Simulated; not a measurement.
`FBF` + `CCO` → `CCOBF` + H–F  (ligand exchange at a B–F bond)

Computed with an electronic-structure code on PBE0-D4/def2-TZVP structures; ΔE is electronic, products minus reactants. CCSD(T)/CBS adds triple-zeta CCSD(T) − MP2 to the extrapolated MP2 energy (def2 sets, frozen cores). This one scheme is used for every species. One conformer a species, not always the lowest.

| species | CCSD(T)/CBS(def2) energy (Eh) |
| --- | --- |
| `FBF` | -225.09427 |
| `CCO` | -154.88256 |
| `CCOBF` | -279.58002 |
| H–F | -100.39570 |

Task: Work out ΔE.

Result: ΔE = (-279.58002) + (-100.39570) − (-225.09427) − (-154.88256) = 0.00111 Eh = +0.03 eV.

Largest T1 diagnostic among the species: 0.013.

In def2-TZVPP, CCSD(T) changes the Hartree–Fock value by −0.12 eV (the triples alone add −0.02 eV) and MP2 changes it by −0.15 eV. Leaving LDA and LC-ωPBE aside and taking each functional with its dispersion term where it has one, the values, not all of them listed here, spread over 0.06 eV, from revPBE-D4 to B97M-V. LDA lies −0.08 eV from PBE without D4. At CCSD(T), def2-SVP lies +0.08 eV from the extrapolated value and def2-TZVPP +0.03 eV.

Wall-clock times of runs on species here (2 to 11 atoms): revPBE-D4/def2-TZVPP single point (4 runs), 0.15 to 1.8 s each; PBE0-D4/def2-TZVP vibrational analysis (4 runs), 1.2 s to 2 min each. They ran on 2 to 4 threads (processor not recorded). The program was a development build.
